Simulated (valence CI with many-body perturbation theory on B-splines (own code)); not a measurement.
Values are calculated unless marked as measured or tabulated.
**Sensitivity of CI+MBPT for Sg LXXVI**

Method: valence CI with perturbative core correlation (CI+MBPT): three valence electrons over a frozen Dirac-Fock core [Ar] 3d10, radial functions for each j: 6 s, 6 p, 5 d, 3 f, 1 g, with the one-electron correlation potential Σ1, the two-electron term Σ2, the three-electron term Σ3, Breit, model QED; selected CI, second order for the rest, scaled by the run's own slope (own B-spline code, finite nucleus).

The last digits are not significant, and no measured levels were compared; by estimate large intervals hold to a few tenths of a per cent, small ones and those within an open d or f shell to about a per cent.

The reference run has the lowest level (4s^2 4p1/2) J=1/2 and an ionisation energy of 6570.67 eV. Its largest variational space holds 2827 state functions.

Levels are named by their leading jj configuration (3d3/2^4 stands for four electrons in 3d with j = 3/2), which in mixed levels can hold well under half, so a name can repeat and another be missing. Letters in brackets count levels of one name in rising energy.

Changed runs:
A. screening of Σ1 on → off
B. orbitals per symmetry with explicit Σ2 and valence Breit (the others get mean screening factors) 5 → 3
C. natural orbitals for correlation on → off; hole-hole ladder in Σ2 on → off
D. highest l in the core sums 6 → 2 (bad on purpose)

Excitation energies of the reference run in cm⁻¹, and shifts in cm⁻¹:

| Level | Reference | A | B | C | D |
| --- | --- | --- | --- | --- | --- |
| (4s 4p1/2^2) J=1/2 | 1554790 | -70 | +7.0 | -219 | +216 |
| (4s^2 4p3/2) J=3/2 | 5625990 | +264 | +38 | -585 | -2471 |
| (4s 4p1/2 4p3/2) J=3/2 [a] | 6982310 | +194 | +26 | -1307 | -6524 |
| (4s 4p1/2 4p3/2) J=5/2 | 7103390 | +194 | -11 | -1042 | -3926 |
| (4s 4p1/2 4p3/2) J=3/2 [b] | 7252780 | +192 | +18 | -792 | -22 |
| (4s 4p1/2 4p3/2) J=1/2 | 7277020 | +195 | +27 | -751 | +2917 |
| (4s^2 4d3/2) J=3/2 | 7917340 | +157 | +24 | -349 | +5795 |
| (4p1/2^2 4p3/2) J=3/2 | 8798920 | +123 | +36 | -1125 | +1284 |
| (4s^2 4d5/2) J=5/2 | 8954590 | +250 | +38 | -565 | +3058 |
| (4s 4p1/2 4d3/2) J=3/2 [a] | 9155570 | +84 | +8.7 | -1444 | -4167 |
| (4s 4p1/2 4d3/2) J=5/2 | 9273410 | +84 | -18 | -1127 | -2101 |
| (4s 4p1/2 4d3/2) J=1/2 | 9448360 | +85 | +18 | -688 | +4909 |
| Ionisation energy (eV) | 6570.67 | +0.09 | +0.015 | -0.26 | -0.78 |

Run times: 5 timed runs behind this took 14 to 23 s of wall time each (median 22 s), on one thread of Arm Neoverse V1. The hosts were shared with other jobs, which can slow a run.
